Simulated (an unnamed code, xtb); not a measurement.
# Two structures of C3H8AlBO

Structure X is a singlet given by its coordinates and structure Y is a singlet given by its coordinates. Both are isolated molecules in the gas phase, relaxed with r2SCAN-D4/def2-SVP.

X (Å):

```csv
atom,x (Å),y (Å),z (Å)
C,-3.7397,-1.1100,1.4580
C,0.2712,1.2118,0.6597
C,0.2803,0.1295,1.6152
Al,-2.2116,-0.1445,0.7098
B,-0.8783,0.8312,-0.5695
O,-0.7746,-0.4512,1.9930
H,-0.4203,-0.0954,-1.2447
H,-1.1783,1.8029,-1.2357
H,-4.0252,-0.6965,2.4421
H,-4.6351,-1.0849,0.8163
H,-3.4824,-2.1708,1.6297
H,1.2893,1.4655,0.3253
H,-0.1783,2.1102,1.1210
H,1.2275,-0.2932,2.0114
```

Close contacts (Å): C1–Al4 1.96, C2–C3 1.44, C2–B5 1.73, C3–O6 1.26, Al4–B5 2.09, Al4–O6 1.95, C1–H9 1.10, C1–H10 1.10, C1–H11 1.10, C2–H12 1.10, C2–H13 1.11, C3–H14 1.11, B5–H7 1.23, B5–H8 1.22.

Y (Å):

```yaml
atoms:
  - { symbol: C, position_ang: [-2.7827, 1.8830, 0.1381] }
  - { symbol: C, position_ang: [2.1519, 1.2547, -1.6456] }
  - { symbol: C, position_ang: [1.1215, 2.0364, -1.9953] }
  - { symbol: Al, position_ang: [-0.8168, 1.8955, 0.1353] }
  - { symbol: B, position_ang: [-3.0892, 0.4061, -0.0469] }
  - { symbol: O, position_ang: [-0.0929, 2.0474, -1.4127] }
  - { symbol: H, position_ang: [-3.2004, -0.0704, -1.1548] }
  - { symbol: H, position_ang: [-3.1271, -0.3407, 0.9087] }
  - { symbol: H, position_ang: [-3.0286, 2.5544, -0.7023] }
  - { symbol: H, position_ang: [-3.0125, 2.3187, 1.1262] }
  - { symbol: H, position_ang: [0.0829, 1.8928, 1.4330] }
  - { symbol: H, position_ang: [3.0911, 1.3176, -2.1984] }
  - { symbol: H, position_ang: [2.0815, 0.5393, -0.8201] }
  - { symbol: H, position_ang: [1.1978, 2.7365, -2.8395] }
```

Close contacts (Å): C1–Al4 1.97, C1–B5 1.52, C2–C3 1.34, C3–O6 1.35, Al4–O6 1.72, C1–H9 1.10, C1–H10 1.10, C2–H12 1.09, C2–H13 1.09, C3–H14 1.10, Al4–H11 1.58, B5–H7 1.21, B5–H8 1.21.

Question: Estimate which is lower in electronic energy at CCSD(T)/def2-SVP + ΔMP2/def2-TZVPP, and by roughly how much.

Answer: The CCSD(T)/def2-SVP + ΔMP2/def2-TZVPP calculation puts structure Y lower, by 13.4 kcal/mol.

How the difference moves with the method:

```csv
level,geometry,E(Y) − E(X) (kcal/mol),departure from the last row (kcal/mol),"job, with rough time for the two"
r2SCAN-D4/def2-SVP,r2SCAN-D4/def2-SVP,−7.5,+5.9,"optimisation, 2.5 min"
HF/def2-SVP,r2SCAN-D4/def2-SVP,−23.9,−10.5,part of the CCSD(T) run
MP2/def2-SVP,r2SCAN-D4/def2-SVP,−12.2,+1.2,part of the CCSD(T) run
CCSD(T)/def2-SVP,r2SCAN-D4/def2-SVP,−12.3,+1.1,single point
CCSD(T)/def2-SVP + ΔMP2/def2-TZVPP,r2SCAN-D4/def2-SVP,−13.4,,"single point, 31 s"
```

The levels shown agree on the order. The largest departure from CCSD(T)/def2-SVP + ΔMP2/def2-TZVPP is that of HF/def2-SVP, 10.5 kcal/mol. A small imaginary or near-zero mode remains, so no thermal terms are given. Levels run at GFN2-xTB geometries aren't shown. The last row adds to CCSD(T) the change of the MP2 difference between the two basis sets, here −1.1 kcal/mol.

The correlated steps freeze 10 core orbitals. Run with the unnamed code, xtb 6.7.1; the last row on 2 threads of Intel(R) Xeon(R) 6975P-C (Granite Rapids) on a shared host.
